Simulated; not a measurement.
Program: an electronic-structure code.

Input:

```yaml
crystal:
  periodic: [false, false, false]
  atoms:
    - { symbol: Sn, position_ang: [-0.013217, -0.344994, 0.060237] }
    - { symbol: H, position_ang: [-0.202492, -0.733553, 1.721601] }
    - { symbol: H, position_ang: [1.599403, -0.169814, -0.501645] }
    - { symbol: Cl, position_ang: [-1.100133, 1.792685, -0.277978] }
    - { symbol: H, position_ang: [-0.952089, -1.377293, -0.960183] }
    - { symbol: F, position_ang: [1.170541, 1.973817, 1.581359] }
    - { symbol: H, position_ang: [0.425788, 2.293352, 1.082807] }
basis:
  gaussian: { orbitals: def2-SVP }
hamiltonian:
  xc: pbe
neb:
  order_check: false
  images: 5
  f_tol: 0.03
  max_iterations: 8
  max_displacement: 0.5
  optimiser: fire
  final_atoms:
    - { symbol: Sn, position_ang: [-0.013217, -0.344994, 0.060237] }
    - { symbol: H, position_ang: [-0.202492, -0.733553, 1.721601] }
    - { symbol: H, position_ang: [1.599403, -0.169814, -0.501645] }
    - { symbol: Cl, position_ang: [-1.100133, 1.792685, -0.277978] }
    - { symbol: H, position_ang: [-0.952089, -1.377293, -0.960183] }
    - { symbol: F, position_ang: [1.170541, 1.973817, 1.581359] }
    - { symbol: H, position_ang: [0.425788, 2.293352, 1.082807] }
  initial_path: idpp
```

Command:

```bash
$ dft run input.yaml --threads 1 --pin off --max-ram 2048MiB --backend cpu --events-out ev --progress --plain --runs-dir out
```

Task: What does the program answer?

Result: The program refused the input.

```
Error: invalid value for `neb.final_atoms`: is identical to crystal.atoms — the two endpoints must differ for a path to exist
```

The PBE/def2-SVP path search behind this (7 atoms in its input) lasted 0.02 s of wall time on one thread of Arm Neoverse V2. The host was shared, and the program was a development build.
